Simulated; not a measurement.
Results of a calculation; reference values are marked as such.
Isoelectronic series with 9 electrons, each ion in its NIST ground configuration. Level of theory: Dirac Kohn-Sham, PBE, spin-unpolarised, spherical densities, finite nucleus; open shells fill j = l - 1/2 first; Fermi nuclear charge, rms radius of each element as measured or else 0.836 A^(1/3) + 0.57 fm (a radial shooting solver on a logarithmic mesh with Libxc functionals). Total energies (hartree) and orbital eigenvalues (hartree):

ion    configuration  E (hartree)      2p3/2      2p1/2
F       [He] 2s2 2p5    -99.74514   -0.40741   -0.40974
Cl8+    [He] 2s2 2p5   -433.56341  -13.84762  -13.91640
Mn16+   [He] 2s2 2p5  -1012.26522  -43.42450  -43.84078
As24+   [He] 2s2 2p5  -1841.56056  -89.09046  -90.53629
Nb32+   [He] 2s2 2p5  -2930.15084  -150.9321  -154.7029
In40+   [He] 2s2 2p5  -4290.10050  -229.0866  -237.3492
La48+   [He] 2s2 2p5   -5937.6067  -323.7352  -339.8571
Tb56+   [He] 2s2 2p5   -7894.1511  -435.1037  -464.0899
Ta64+   [He] 2s2 2p5  -10188.1731  -563.4632  -612.5608
Tl72+   [He] 2s2 2p5  -12858.0367  -709.1310  -788.7028
Ac80+   [He] 2s2 2p5  -15955.6935  -872.4724  -997.3127
Bk88+   [He] 2s2 2p5  -19554.3575  -1053.901  -1245.330
Db96+   [He] 2s2 2p5  -23759.4862  -1253.876  -1543.280

Time and hardware: 13 timed runs behind this took 0.02 to 0.03 s of wall time each (median 0.02 s), on one thread (processor not recorded).
